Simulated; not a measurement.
CH₃F₄Si, doublet: at the end structure of a reaction step.

Input (in.yaml):

```yaml
crystal:
  periodic: [false, false, false]
  atoms:
    - {symbol: F, position_ang: [1.201819, 0.386373, 0.350231]}
    - {symbol: Si, position_ang: [-0.055937, -1.324555, -1.394109]}
    - {symbol: F, position_ang: [-0.546511, -2.374864, -2.478454]}
    - {symbol: F, position_ang: [-0.661502, -1.795437, -0.005656]}
    - {symbol: F, position_ang: [-0.745645, 0.056075, -1.760600]}
    - {symbol: C, position_ang: [0.358391, 1.125452, 1.169569]}
    - {symbol: H, position_ang: [-0.286521, 1.738908, 0.539515]}
    - {symbol: H, position_ang: [-0.238594, 0.434347, 1.765610]}
    - {symbol: H, position_ang: [0.974500, 1.753700, 1.813895]}
basis:
  gaussian: {orbitals: def2-TZVPP}
magnetization: {spin_polarized: true, initial_magnetization: 1}
hamiltonian: {xc: {name: B2PLYP}}
```

Run by:

```bash
dft run in.yaml --threads 4 --pin off --events-out ev --progress --plain --max-ram 46080MiB --backend cpu
```

Output of the program:

```
Functional definition: B2PLYP
  name "B2PLYP"
  cite "Grimme, J. Chem. Phys. 124, 034108 (2006) doi:10.1063/1.2148954"
  cite "Becke, Phys. Rev. A 38, 3098 (1988) doi:10.1103/PhysRevA.38.3098"
  cite "Lee, Yang & Parr, Phys. Rev. B 37, 785 (1988) doi:10.1103/PhysRevB.37.785"
  parameter a = 0.53
  parameter c = 0.27
  exchange = (1 - a)*b88_x + a*exact_x
  correlation = (1 - c)*lyp_c + c*(mp2_os + mp2_ss)
1495 factors; integrals over basis functions are off by at most 7.2e-4 eV
mean field evaluation 1: about -19814.7271 eV, gradient 3.9e1 eV
mean field evaluation 2: about -19814.8504 eV, gradient 3.9e1 eV
mean field evaluation 4: about -19819.4367 eV, gradient 2.6e0 eV
mean field evaluation 8: about -19819.4939 eV, gradient 2.7e-1 eV
mean field evaluation 16: about -19819.4946 eV, gradient 5.6e-4 eV
mean field -19819.49455146 eV, -728.3529906302 hartree, gradient 2.2e-6 eV, S^2 0.751443; 0 other end points of the search recorded, 0 dependent functions left out
10 core orbitals not correlated: weight in the atoms' cores, before any rotation towards them, 1.000 or more for the frozen orbitals, at most 0.000 for the correlated occupied ones
reference -19819.49470748 eV, -728.3529963640 hartree; 20, 19 occupied and 209, 210 virtual orbitals, 1495 factors
second order -41.07417800 eV of doubles, -0.00000000 eV of singles
Total energy: -19830.58473554 eV, -728.7605473781 hartree
```

The run took 6.5 s on 4 CPU threads of an AMD EPYC 7R13 (shared host), with 0.78 GiB of host memory at its peak.
